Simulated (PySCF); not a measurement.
How methods differ on the ionisation energy of Ac⁶⁰⁺

Ac⁶⁰⁺ [Ar] 3d10 4s1 (2S) → Ac⁶¹⁺ [Ar] 3d10 (1S), as a difference of total energies. Calculation: PySCF 2.14, in an uncontracted even-tempered set (18 s from 9.2 bohr⁻², ratio 2.5; 14 p from 12 bohr⁻², ratio 2.5; 7 d from 21 bohr⁻², ratio 2.5; 4 f from 53 bohr⁻², ratio 2.7; 4 g from 79 bohr⁻², ratio 2.7); the spin-free X2C one-electron Hamiltonian (Gaussian nucleus). Correlated levels: outer shells: [Ne] frozen; virtual orbitals above 40 to 60 times the deepest correlated orbital energy dropped. The calculations carry no spin-orbit coupling.

| method | ionisation energy (eV) |
| --- | --- |
| UHF | 4166.2 |
| LDA | 4175.6 |
| PBE | 4177.6 |
| PBE0 | 4174.9 |
| r2SCAN | 4169.6 |
| BP86 | 4176.0 |
| BHandHLYP | 4172.9 |
| MP2 (outer shells) | 4167.8 |
| SCS-MP2 (outer shells) | 4167.5 |

Breit and QED terms and the two-electron picture change are absent.

For comparison: 4175 ± 4 eV (semi-empirical (NIST evaluation); NIST Atomic Spectra Database, ionization energies).
